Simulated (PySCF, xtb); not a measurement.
C₃H₇InO, SMILES C=[CH][InH][O]C.

GFN2-xTB run with xtb at its own geometry gives an orbital gap of 3.38 eV and a dipole moment of 3.25 D.

The structure is a stationary point at B3LYP-D3(BJ)/def2-SVP. The structure was generated by enumeration; whether it is a known compound was not checked. The def2 effective core potentials stand for the cores of In; spin–orbit coupling is left out. One conformer was computed; it need not be the lowest.

Question: What does CAM-B3LYP/def2-TZVP run with PySCF give? (An estimate is asked for; the answer gives what the named calculation found.)

Answer: gap 7.80 eV (levels -8.53 and -0.73 eV), dipole 2.35 D.
